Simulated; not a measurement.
All-electron atom: the hassium ion Hs2+ in [Rn] 5f14 6d5 7s1. Method: Dirac Kohn-Sham, BLYP, spin-unpolarised, spherical densities, point nucleus; open shells fill j = l - 1/2 first; computed with a radial shooting solver on a logarithmic mesh with Libxc functionals.

Radial electron density D(r) = 4 pi r^2 rho(r):

| r (bohr) | D(r) (e/bohr) |
|---|---|
| 0.0006376 | 38.17 |
| 0.0008781 | 53.64 |
| 0.001209 | 73.89 |
| 0.001665 | 99.03 |
| 0.002293 | 127.8 |
| 0.003183 | 157.6 |
| 0.004384 | 180.4 |
| 0.006037 | 189.6 |
| 0.008314 | 181.6 |
| 0.01145 | 164.8 |
| 0.01577 | 161.1 |
| 0.02171 | 185.9 |
| 0.0299 | 215.3 |
| 0.04118 | 204.4 |
| 0.05671 | 178.9 |
| 0.07873 | 206.4 |
| 0.1084 | 208.7 |
| 0.1493 | 152.9 |
| 0.2056 | 165.6 |
| 0.2831 | 137.1 |
| 0.3899 | 71.06 |
| 0.537 | 66.71 |
| 0.7395 | 47.57 |
| 1.018 | 25.44 |
| 1.402 | 12.54 |
| 1.931 | 5.181 |
| 2.681 | 1.696 |
| 3.692 | 0.3381 |
| 5.085 | 0.02566 |
| 7.002 | 0.0004671 |

D(r) has 5 maxima, at r = 0.00609, 0.0327, 0.0939, 0.225, 0.516 bohr, and minima at 0.0142, 0.0576, 0.163, 0.447 bohr, inside which lie 2.21, 10.64, 30.37, 63.66 electrons.

Timing: the run behind this needed 0.23 s of wall time on one thread (processor not recorded).
